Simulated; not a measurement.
Reactions of `[NH2][SbH][CH2]S`.

Isolated molecules relaxed with PBE0-D4/def2-TZVP; ΔE leaves out vibrations. CCSD(T)/CBS adds triple-zeta CCSD(T) − MP2 to the extrapolated MP2 energy (def2 sets, frozen cores). This one scheme is used for every species. Functionals use def2-TZVPP. B3LYP here is the variant with VWN-RPA as its local correlation; programs differ in this. Elements past krypton have def2 core potentials. For Sb outer-core shells are correlated without core-valence functions, which leaves a few kJ/mol of doubt a bond. One conformer a species, not always the lowest.

| reaction | B3LYP-D4 (kcal/mol) | B2PLYP (kcal/mol) | CCSD(T)/CBS(def2) (kcal/mol) |
| --- | --- | --- | --- |
| `[NH2][SbH][CH2]S` + H₂ → `[CH3][SbH][NH2]` + H₂S | -17.8 | -19.2 | -17.5 |
| `[NH2][SbH][CH2]S` + H₂S → `[NH2][SbH][SH]` + CH₃SH | -18.9 | -18.6 | -17.0 |
| `[NH2][SbH][CH2]S` + H₂ → `[NH2][SbH2]` + CH₃SH | -8.9 | -10.0 | -6.7 |
| `[NH2][SbH][CH2]S` + `O[SiH2]S` → `SCO[SiH2]S` + `[NH2][SbH2]` | 13.6 | 15.5 | 17.6 |

Largest T1 diagnostic: 0.013, for `[NH2][SbH][SH]`.

Wall-clock times of runs on species here: PBE0-D4/def2-TZVP vibrational analysis (8 runs), 0.15 s to 2.7 min each. They ran on 2 to 4 threads of various AMD EPYC, Arm Neoverse and Intel Xeon processors (where recorded). Some shared hosts; development build.
